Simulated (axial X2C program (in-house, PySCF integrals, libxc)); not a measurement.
Spin–orbit effects down a group: molecules with Na (ions), CCSD

Computed with an in-house relativistic program for diatomic molecules, spin-free (one-electron X2C) or two-component (2c: spin–orbit coupling with atomic mean-field Coulomb and Gaunt terms, which also bring small scalar terms), in Dyall basis sets with cores contracted in-house; open shells are unrestricted.

Basis sets: Ba dyall-cv3z, Be dyall-cv3z, Ca dyall-cv3z, Mg dyall-cv3z, Na dyall-cv3z, Ra dyall-cv3z, Sr dyall-cv3z. Frozen shells (counts by l): NaBe⁺ Na 1s, Be 1s, 10 electrons correlated; NaMg⁺ Mg 2s1p, Na 1s, 10 electrons correlated; NaCa⁺ Ca 3s2p, Na 2s1p, 2 electrons correlated; NaSr⁺ Sr 4s3p1d, Na 2s1p, 2 electrons correlated; NaBa⁺ Ba 4s3p2d, Na 2s1p, 10 electrons correlated; NaRa⁺ Ra 5s4p3d1f, Na 2s1p, 10 electrons correlated. Coupled cluster in natural virtuals with an MP2 remainder. Where the outer core of a metal is frozen, bonds come out longer and ionisation energies lower. Frozen cores can differ along the series, which adds to the trend.

```tsv
molecule	spin-free state	Re (Å)	ωe (cm⁻¹)	De (eV)	2c state	Re 2c (Å)	ωe 2c (cm⁻¹)	De 2c (eV)
NaBe⁺	M_S = 0, Λ = 0	2.983	198.3	0.39	Ω = 0	2.983	198.3	0.39
NaMg⁺	M_S = 0, Λ = 0	3.243	150.3	0.57	Ω = 0	3.243	150.3	0.57
NaCa⁺	M_S = 0, Λ = 0	3.653	130.6	0.88	Ω = 0	3.653	130.6	0.88
NaSr⁺	M_S = 0, Λ = 0	3.801	116.6	1.04	Ω = 0	3.801	116.6	1.04
NaBa⁺	M_S = 0, Λ = 0	3.924	110.5	1.17	Ω = 0	3.924	110.5	1.17
NaRa⁺	M_S = 0, Λ = 0	3.991	104.5	1.09	Ω = 0	3.985	104.7	1.09
```

(1) Work out the shifts from the spin-free to the two-component result.

Fragments in 2c: Na+ + Be, Mg + Na+, Ca + Na+, Sr + Na+, Ba + Na+, Ra + Na+. Each entry is the lowest single determinant of a limited PBE0 search at one distance. De goes to single-determinant-based atoms at the same level (for ions the charge split of lowest energy) and is withheld (n/a) where an atom does not fit its ground term or J level. Main or longest-lived isotopes. One determinant is a doubtful description, or other states lie close, for NaBa⁺, NaRa⁺; these need not be ground states, and all values refer to the states named.

## Answers

(1) 

```json
{"molecule": "NaBe⁺", "2c state": "Ω = 0", "ΔRe (Å)": "0.000", "Δωe (cm⁻¹)": "0.0", "ΔDe (eV)": "0.00"}
{"molecule": "NaMg⁺", "2c state": "Ω = 0", "ΔRe (Å)": "0.000", "Δωe (cm⁻¹)": "0.0", "ΔDe (eV)": "0.00"}
{"molecule": "NaCa⁺", "2c state": "Ω = 0", "ΔRe (Å)": "0.000", "Δωe (cm⁻¹)": "0.0", "ΔDe (eV)": "0.00"}
{"molecule": "NaSr⁺", "2c state": "Ω = 0", "ΔRe (Å)": "0.000", "Δωe (cm⁻¹)": "noise", "ΔDe (eV)": "0.00"}
{"molecule": "NaBa⁺", "2c state": "Ω = 0", "ΔRe (Å)": "0.000", "Δωe (cm⁻¹)": "noise", "ΔDe (eV)": "0.00"}
{"molecule": "NaRa⁺", "2c state": "Ω = 0", "ΔRe (Å)": "-0.006", "Δωe (cm⁻¹)": "noise", "ΔDe (eV)": "0.00"}
```

Shifts of one unit in the last digit are rounding. Where the truncated virtual spaces of the two runs make Δωe unreliable it is marked noise.

Run times: 12 timed runs behind this (inputs of 2 atoms) took 1.6 to 70 s of wall time each (median 21 s), on one thread of various Arm Neoverse and Intel Xeon processors (where recorded). Some hosts were shared with other jobs, which can slow a run.
